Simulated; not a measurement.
Reactions of C₂H₆OSi (`CO[Si]C`).

Isolated molecules relaxed with PBE0-D4/def2-TZVP; ΔE leaves out vibrations. CBS: MP2 limit from def2 TZ/QZ plus the TZ coupled-cluster correction, frozen cores. This one scheme is used for every species. DFT in def2-TZVPP. Each species was taken in one conformer, which may not be the lowest.

```json
{"reaction": "`CO[Si]C` + H–F → `CO[Si]F` + CH₄", "r2SCAN-D4 (kJ/mol)": "-211", "ωB97X-V (kJ/mol)": "-211", "PBE-D4 (kJ/mol)": "-199", "HF/CBS(def2) (kJ/mol)": "-228"}
{"reaction": "`CO[Si]C` + `C#CC` → `C[Si]C` + `C#COC`", "r2SCAN-D4 (kJ/mol)": "200", "ωB97X-V (kJ/mol)": "200", "PBE-D4 (kJ/mol)": "192", "HF/CBS(def2) (kJ/mol)": "208"}
{"reaction": "`CO[Si]C` + `CSBS` → `C[Si]SC` + `COBS`", "r2SCAN-D4 (kJ/mol)": "-34", "ωB97X-V (kJ/mol)": "-29", "PBE-D4 (kJ/mol)": "-35", "HF/CBS(def2) (kJ/mol)": "-35"}
{"reaction": "`CO[Si]C` + `NB[SiH2][SiH3]` → `CO[SiH]` + `C[SiH]([SiH3])BN`", "r2SCAN-D4 (kJ/mol)": "11", "ωB97X-V (kJ/mol)": "8", "PBE-D4 (kJ/mol)": "9", "HF/CBS(def2) (kJ/mol)": "7"}
{"reaction": "`CO[Si]C` + `[F][AlH][SH]` → `C[S][AlH][F]` + `CO[SiH]`", "r2SCAN-D4 (kJ/mol)": "67", "ωB97X-V (kJ/mol)": "62", "PBE-D4 (kJ/mol)": "61", "HF/CBS(def2) (kJ/mol)": "59"}
```

Task: Give the CCSD(T)/CBS values in the same order. (Best estimate.)

Result: Computed: -203, 208, -32, 8, 64 kJ/mol.

Largest T1 diagnostic: 0.015, for `CO[SiH]`.

Wall-clock times of runs on species here (2 to 15 atoms): PBE-D4/def2-TZVPP single point (15 runs), 0.2 to 7.5 s each; PBE0-D4/def2-TZVP vibrational analysis (11 runs), 1.2 s to 3.9 min each. They ran on 2 to 4 threads of various AMD EPYC, Arm Neoverse and Intel Xeon processors (where recorded). Some hosts were shared, and the program was a development build.
